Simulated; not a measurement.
Species: No87+. Configuration: [Ne] 3s2 3p3 (the NIST ground configuration).

All-electron calculation, scalar-relativistic Kohn-Sham, PBE, spin-polarised, spherical densities, finite nucleus; open shells are filled with parallel spins first (spin-orbit coupling, left out, can overturn this in heavy ions); Fermi nuclear charge, rms radius 5.9 fm (estimated from 0.836 A^(1/3) + 0.57 fm). Program: a radial shooting solver on a logarithmic mesh with Libxc functionals.

Energy parts (eV):
total: -701202.58
kinetic: 924358.28
electron-nucleus: -1668232.68
Hartree: 49521.81
exchange-correlation: -6849.99

Orbitals (lengths in bohr, moments of r in powers of bohr; r(90%) holds 90 % of the orbital's charge):
| orbital | occ. | eigenvalue (eV) | <r^2> | r(90%) |
|---|---|---|---|---|
| 1s up | 1 | -158762.7 | 0.0001925 | 0.0218 |
| 1s down | 1 | -158745.2 | 0.0001925 | 0.0218 |
| 2s up | 1 | -37712.48 | 0.002787 | 0.0758 |
| 2s down | 1 | -37699.77 | 0.002786 | 0.0757 |
| 2p up | 3 | -31771.31 | 0.002633 | 0.0759 |
| 2p down | 3 | -31753.73 | 0.002632 | 0.0758 |
| 3s up | 1 | -15064.07 | 0.01619 | 0.174 |
| 3s down | 1 | -15008.40 | 0.01621 | 0.174 |
| 3p up | 3 | -13369.05 | 0.01746 | 0.182 |
| 3p down | 0 | -13314.11 | 0.01749 | 0.183 |

The highest occupied level is 3p up at -13369.0 eV. For comparison, the ionisation energy in NIST's Atomic Spectra Database is 12980 eV (theoretical). In exact Kohn-Sham theory the highest level is minus the ionisation energy, but local and semilocal functionals leave it too shallow, through self-interaction and a potential that decays too fast; potentials with the right tail come closer. Summed over all electrons, <r^2> = 0.1065 bohr^2, which gives a Langevin (diamagnetic) susceptibility term of -0.0844 x 10^-6 cm^3/mol. The density falls to 0.001 e/bohr^3 at r = 0.40 bohr. The spin density at the nucleus is -949 e/bohr^3 (1s -1244, 2s 303, 3s -8). Spin moment in Bohr magnetons: 3. The electron density at the nucleus is 1.629e+07 e/bohr^3 (large components only).

Time and hardware: the calculation behind this needed 0.11 s on one thread (processor not recorded).
